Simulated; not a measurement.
F+, 8 electrons, occupied as 1s1.5 2s2 2p4 3s0.5 (fractional occupations, a model configuration).

All-electron calculation, non-relativistic Kohn-Sham, r2SCAN, spin-unpolarised, spherical densities, point nucleus; meta-GGA in the generalised Kohn-Sham scheme. Program: a radial shooting solver on a logarithmic mesh with Libxc functionals.

Energy parts (eV):
total: -2340.564
kinetic: 2334.391
electron-nucleus: -5502.276
Hartree: 1055.824
exchange-correlation: -228.504

Orbitals (lengths in bohr, moments of r in powers of bohr; <r^-3> diverges for s and p1/2):
orbital,occ.,eigenvalue (eV),<r>,<r^2>,<r^-3>
1s,1.5,-732.5208,0.1734,0.04051,-
2s,2,-57.4120,0.9108,0.9941,-
2p,4,-37.2830,0.8923,1.012,11.15
3s,0.5,-8.2704,3.599,14.78,-
3p,0,-5.4107,4.152,19.71,0.5801

The highest occupied level is 3s at -8.270 eV. Virial ratio -V/T = 2.00264. Summed over all electrons, <r^2> = 13.49 bohr^2, which gives a Langevin (diamagnetic) susceptibility term of -10.7 x 10^-6 cm^3/mol. The electron density at the nucleus is 357.6 e/bohr^3.

The run behind this took 0.07 s of wall time on one thread (processor not recorded).
